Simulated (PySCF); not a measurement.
**Computed structure and properties of [Ac(H2O)7]3+**

System: [Ac(H2O)7]3+ (singlet; a saddle point, relaxed within its symmetry); start: template (C2v). Method: PySCF 2.14.0, RKS BP86, Ac Stuttgart RSC 1997 with ECP60, O def2-SVP, H def2-SVP; non-relativistic Hamiltonian with scalar-relativistic core potentials where named; density fitting; no spin-orbit coupling.

Input of the relaxation:

```python
mol = gto.M(atom='''
Ac    -0.00000     0.00000     0.00000
O     -0.00000     0.00000     2.63000
H      0.77000     0.00000     3.22000
H     -0.77000     0.00000     3.22000
O     -0.00000    -0.00000    -2.63000
H      0.77000    -0.00000    -3.22000
H     -0.77000    -0.00000    -3.22000
O      2.63000     0.00000     0.00000
H      3.22000     0.00000     0.77000
H      3.22000    -0.00000    -0.77000
O      0.81270     2.50130    -0.00000
H      0.99500     3.06240     0.77000
H      0.99500     3.06240    -0.77000
O     -2.12770     1.54590    -0.00000
H     -2.60500     1.89270     0.77000
H     -2.60500     1.89270    -0.77000
O     -2.12770    -1.54590     0.00000
H     -2.60500    -1.89270     0.77000
H     -2.60500    -1.89270    -0.77000
O      0.81270    -2.50130     0.00000
H      0.99500    -3.06240     0.77000
H      0.99500    -3.06240    -0.77000''',
    basis={'Ac': 'Stuttgart RSC 1997', 'O': 'def2-SVP', 'H': 'def2-SVP'},
    ecp={'Ac': 'Stuttgart RSC 1997'},
    charge=3, spin=0)
mf = dft.RKS(mol, xc='B88,P86')
mf.grids.atom_grid = (50, 194)  # f atoms: unpruned, at least (60, 302)
mf = mf.density_fit()  # fitting sets: Ac AutoAux, O def2-universal-JKFIT, H def2-universal-JKFIT
mf.conv_tol = 1e-08; mf.max_cycle = 55
mf.kernel(dm0)  # dm0: converged density of the start geometry
# quasi-Newton relaxation in Cartesian coordinates to a largest gradient under 0.00045 Eh/bohr, steps kept in the point group
```

Run from Python with OMP_NUM_THREADS=4; the lines above give its settings. Where DIIS fails, smearing, a level shift and second-order steps follow.
It took 2.4 min on 4 threads of Arm Neoverse V1, with other jobs on the host, from the converged density of the start.

Course of the relaxation:

```csv
step,energy above end (eV),largest force component within the symmetry (eV/Å)
0,0.1003,1.155
1,0.0150,0.125
2,0.0056,0.067
3,0.0021,0.083
4,0.0008,0.054
5,0.0000,0.012
6,0.0000,0.004
```

Relaxed geometry (C2v):

```xyz
22

Ac    0.0000    0.0000    0.0000
O    -0.0014    0.0000    2.6229
H     0.7683    0.0000    3.2403
H    -0.7722    0.0000    3.2389
O    -0.0014    0.0000   -2.6229
H     0.7683    0.0000   -3.2403
H    -0.7722    0.0000   -3.2389
O     2.6589    0.0000    0.0000
H     3.2747    0.0000    0.7680
H     3.2747    0.0000   -0.7680
O     0.8154    2.5155    0.0000
H     0.9902    3.1014    0.7715
H     0.9902    3.1014   -0.7715
O    -2.1448    1.5622    0.0000
H    -2.6250    1.9449    0.7694
H    -2.6250    1.9449   -0.7694
O    -2.1448   -1.5622    0.0000
H    -2.6250   -1.9449    0.7694
H    -2.6250   -1.9449   -0.7694
O     0.8154   -2.5155    0.0000
H     0.9902   -3.1014    0.7715
H     0.9902   -3.1014   -0.7715
```

```json
{"contact": "Ac1–O2 (H2O)", "Å": "2.623"}
{"contact": "Ac1–O5 (H2O)", "Å": "2.623"}
{"contact": "Ac1–O8 (H2O)", "Å": "2.659"}
{"contact": "Ac1–O11 (H2O)", "Å": "2.644"}
{"contact": "Ac1–O14 (H2O)", "Å": "2.653"}
{"contact": "Ac1–O17 (H2O)", "Å": "2.653"}
{"contact": "Ac1–O20 (H2O)", "Å": "2.644"}
```

On the finer grid (75, 302):

```
HOMO                                                          : -18.68 eV
LUMO                                                          : -12.71 eV
Dipole about the centre of mass                               : 0.02 D
Set of Mulliken populations of Ac1 outside the core potential : s 4.23, p 12.35, d 10.96, f 0.41
D3(BJ) dispersion energy (not in the energies)                : -1.085 eV
```

| atom | Mulliken (e) | Löwdin (e) | spin (e) |
| --- | --- | --- | --- |
| Ac1 | 1.05 | 0.39 | 0.00 |
| O2 | -0.29 | 0.03 | 0.00 |
| H3 | 0.28 | 0.18 | 0.00 |
| H4 | 0.28 | 0.18 | 0.00 |
| O5 | -0.29 | 0.03 | 0.00 |
| H6 | 0.28 | 0.18 | 0.00 |
| H7 | 0.28 | 0.18 | 0.00 |
| O8 | -0.27 | 0.03 | 0.00 |
| H9 | 0.27 | 0.17 | 0.00 |
| H10 | 0.27 | 0.17 | 0.00 |
| O11 | -0.27 | 0.03 | 0.00 |
| H12 | 0.28 | 0.17 | 0.00 |
| H13 | 0.28 | 0.17 | 0.00 |
| O14 | -0.27 | 0.03 | 0.00 |
| H15 | 0.27 | 0.17 | 0.00 |
| H16 | 0.27 | 0.17 | 0.00 |
| O17 | -0.27 | 0.03 | 0.00 |
| H18 | 0.27 | 0.17 | 0.00 |
| H19 | 0.27 | 0.17 | 0.00 |
| O20 | -0.27 | 0.03 | 0.00 |
| H21 | 0.28 | 0.17 | 0.00 |
| H22 | 0.28 | 0.17 | 0.00 |

On the grid (50, 194), as all that follows. Harmonic modes: 7 unstable, so a saddle point once the symmetry is let go (counted below −25 cm⁻¹); lowest -338 cm⁻¹ (negative: unstable), highest 3669 cm⁻¹, zero-point energy 4.441 eV.

Taking off one H2O (charge 0, singlet; the rest: singlet) in vacuum, both parts rigid, costs 2.16 eV; the small basis without counterpoise inflates it. Parting with an electron moved from the ligand to the metal can be far cheaper, even downhill.

Rigid scan of H2O along the line from its metal:

| distance to O2 (Å) | energy (eV) |
| --- | --- |
| 2.32 | 0.323 |
| 2.42 | 0.122 |
| 2.52 | 0.026 |
| 2.62 | 0.000 |
| 2.72 | 0.020 |
| 2.82 | 0.071 |
| 3.02 | 0.219 |

One start shape was tried, so this needn't be the lowest isomer.
